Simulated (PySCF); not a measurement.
Trends in electronic spectra. Method: PySCF, TDDFT wB97X-D/def2-SVPD, vertical, gas phase, core orbitals frozen in the response. Geometries: GFN2-xTB; one conformer of each isolated species. Triplets are in the Tamm–Dancoff approximation. Ions are computed without counter-ions or solvent.

**Question.** Rank by computed lowest singlet excitation energy, highest first.
A. `CCn1nc(F)cc1F`
B. `CC[C@@H](C)C(C)=O`
C. `OCC1CCCC1`
D. `[SiH3][Si@H](O[SiH3])[SiH2]F`
E. `C/C=C/OC(C)C`
F. `c1(F)[n+](c[nH]c1F)C`

**Answer.** C (7.18 eV), A (6.93 eV), E (6.54 eV), F (5.95 eV), D (5.47 eV), B (4.48 eV).

```json
{"SMILES": "OCC1CCCC1", "S1 (eV)": "7.18", "LUMO (eV)": "2.27", "gap (eV)": "11.92", "f (S1)": "0.005", "α (au)": "73.3", "S1 mainly": "H→L (71%)"}
{"SMILES": "CCn1nc(F)cc1F", "S1 (eV)": "6.93", "LUMO (eV)": "2.02", "gap (eV)": "11.21", "f (S1)": "0.140", "α (au)": "71.5", "S1 mainly": "H→L (23%)"}
{"SMILES": "C/C=C/OC(C)C", "S1 (eV)": "6.54", "LUMO (eV)": "2.42", "gap (eV)": "10.54", "f (S1)": "0.020", "α (au)": "79.2", "S1 mainly": "H→L (73%)"}
{"SMILES": "C[n+]1c[nH]c(F)c1F", "S1 (eV)": "5.95", "LUMO (eV)": "-4.08", "gap (eV)": "10.19", "f (S1)": "0.136", "α (au)": "55.7", "S1 mainly": "H→L (97%)"}
{"SMILES": "F[SiH2][Si@H]([SiH3])O[SiH3]", "S1 (eV)": "5.47", "LUMO (eV)": "0.23", "gap (eV)": "9.96", "f (S1)": "0.072", "α (au)": "112.1", "S1 mainly": "H→L (93%)"}
{"SMILES": "CC[C@@H](C)C(C)=O", "S1 (eV)": "4.48", "LUMO (eV)": "1.44", "gap (eV)": "10.52", "f (S1)": "0.000", "α (au)": "74.9", "S1 mainly": "H→L (97%)"}
```

H and L stand for HOMO and LUMO.

Mean S1 by what the SMILES shows (count): an aromatic ring 6.44 eV (2); single bonds only 6.32 eV (2); a double or triple bond but no aromatic ring 5.51 eV (2).

Timing: 6 timed runs behind this (TDDFT wB97X-D/def2-SVPD; inputs of 13 to 19 atoms) took 42 s to 2.3 min of wall time each (median 61 s), on one thread of Arm Neoverse V1 (where recorded). Some hosts were shared with other jobs.
